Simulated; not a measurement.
The numbers below are computed, except where a source is named.
Species: W+. Configuration: [Xe] 4f14 5d4 6s1. Code: a radial shooting solver on a logarithmic mesh with Libxc functionals. Model: scalar-relativistic Kohn-Sham, BLYP, spin-unpolarised, spherical densities, point nucleus.

Normalised radial functions P(r) = r R(r), r in bohr:

r,4d
0.0009263,0.0000
0.001266,0.0000
0.001729,0.0001
0.002362,0.0002
0.003227,0.0004
0.004408,0.0010
0.006071,0.0024
0.008294,0.0055
0.01133,0.0125
0.01548,0.0278
0.02115,0.0598
0.02889,0.1234
0.03947,0.2389
0.05392,0.4240
0.07366,0.6656
0.1006,0.8730
0.1375,0.8515
0.1878,0.3919
0.2587,-0.5011
0.3534,-1.3240
0.4827,-1.5448
0.6595,-1.1243
0.901,-0.5310
1.231,-0.1558
1.682,-0.0257
2.297,-0.0020
3.138,-0.0001
4.288,0.0000
5.858,0.0000
8.002,0.0000
10.93,0.0000

4d: eigenvalue -245.67 eV, 1 radial node at r = 0.219 bohr, <r> = 0.511 bohr, 90 % of the charge inside 0.767 bohr.

The run behind this took 0.24 s on one thread of Arm Neoverse N1. The host was shared with other jobs, which can slow a run.
